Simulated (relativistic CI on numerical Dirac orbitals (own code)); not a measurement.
Am5+: 5f valence photoemission

Computed with this model: Dirac-Coulomb-Breit CI, separate exchange-only KLI orbitals for each configuration, a model potential for QED, valence Slater integrals scaled by 0.7, multiplet model of photoemission in the sudden approximation; configurations [Rn] 5f4 → [Rn] 5f3; 300 K; Lorentzian 0.14 eV and Gaussian 0.3 eV FWHM. Energies are those of the free ion, without screening or charge transfer. The energies are binding energies and can lie tens of eV above those of solids. S is read from ⟨S²⟩ = S(S + 1).

free ion: ground-state S = 1.78, centroid 68.52 eV. Peaks (eV, height): 67.7 (100), 69.1 (20), 69.8 (35).

Strongest unbroadened transitions for free ion:

```
Energy (eV)  Relative strength
      67.74              100.0
      68.82                9.0
      69.11               15.2
      69.64                0.5
      69.68                0.4
      69.76               32.1
      70.10                0.9
      70.12                7.4
      70.15                0.3
      70.29                0.0
      70.61                4.3
      70.91                0.0
      71.18                0.1
      71.35                0.1
      71.41                0.2
      71.44                0.3
      71.72                0.0
      71.80                0.0
```
